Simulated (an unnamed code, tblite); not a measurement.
Removing and adding an electron: Nb(vinyl)4 (C8H12Nb). Total charge 0; doublet. Geometry: PBE0-D4/def2-SVP. The unnamed code, gas phase; energy differences of separate SCF runs; the oxidised species is a singlet (the triplet lies 2.77 eV higher at PBE0-D4/def2-TZVP); the reduced species is a triplet (the singlet lies 0.19 eV higher at PBE0-D4/def2-TZVP).

```xyz
21

Nb   -0.020    0.048   -0.004
C    -1.180   -0.516    1.659
C    -0.625   -0.796    2.856
H    -2.277   -0.586    1.573
H     0.459   -0.749    3.025
H    -1.221   -1.078    3.734
C     1.750    0.977    0.636
C     1.982    1.528    1.845
H     2.552    1.053   -0.119
H     1.239    1.499    2.652
H     2.926    2.030    2.092
C    -1.112    1.370   -1.222
C    -1.869    0.948   -2.255
H    -1.090    2.452   -1.010
H    -1.944   -0.112   -2.531
H    -2.447    1.636   -2.886
C     0.491   -1.676   -1.088
C     0.525   -1.790   -2.431
H     0.784   -2.560   -0.495
H     0.255   -0.959   -3.095
H     0.820   -2.719   -2.936
```

In the def2 sets Nb takes a core potential; there is no spin–orbit coupling. The xTB rows come from tblite. The order of the spin states hangs on the level: the singlet lies 0.08 eV below the triplet at PBE-D4/def2-TZVP, but 0.10 eV above it at r2SCAN-D4/def2-TZVP. The singlet is doubtful at r2SCAN-D4/def2-TZVP (restricted singlet with a triplet 0.10 eV lower at the same geometry).

```csv
level,−HOMO (eV),vertical IE (eV),−LUMO (eV),vertical EA (eV),HOMO–LUMO gap (eV),IE − EA (eV),remarks
GFN1-xTB,–,11.82,–,7.11,–,4.71,–
PBE-D4/def2-TZVP,3.92,6.20,3.42,1.07,0.50,5.13,HOMO above zero (-1 triplet)
r2SCAN-D4/def2-TZVP,4.12,6.23,3.27,1.09,0.85,5.15,HOMO above zero (-1 triplet)
```

Q: Estimate the rows for GFN2-xTB, PBE0-D4/def2-TZVP.

A: 
```tsv
level	−HOMO (eV)	vertical IE (eV)	−LUMO (eV)	vertical EA (eV)	HOMO–LUMO gap (eV)	IE − EA (eV)	remarks
GFN2-xTB	–	10.83	–	5.46	–	5.37	–
PBE0-D4/def2-TZVP	4.91	6.33	2.39	1.14	2.52	5.19	HOMO above zero (-1 triplet)
```

   A HOMO above zero means that the electron is unbound at that level or that self-interaction error raises the level; the energy of removing that electron tells which. HOMO and LUMO are the levels of the spin that leaves or enters (xTB has no such levels and no spin-polarisation term). Other spin states of the ions may lie lower, which would lower the ionisation energy or raise the affinity. Raw xTB energy differences between charge states are shifted by several eV; the methods need an empirical correction for them. Sets without diffuse functions give affinities that are too small.

Wall times with 21 atoms in the input: PBE-D4/def2-TZVP single point in the unnamed code (3 runs), 6 to 15 s each on 4 threads; r2SCAN-D4/def2-TZVP single point in the unnamed code (3 runs), 12 to 28 s each on 4 threads; PBE0-D4/def2-TZVP single point in the unnamed code (3 runs), 11 to 43 s each on 4 threads. They ran on Arm Neoverse V2. Each time covers all that its run computed. The hosts were shared, so the times are rough. The unnamed code was a development build.
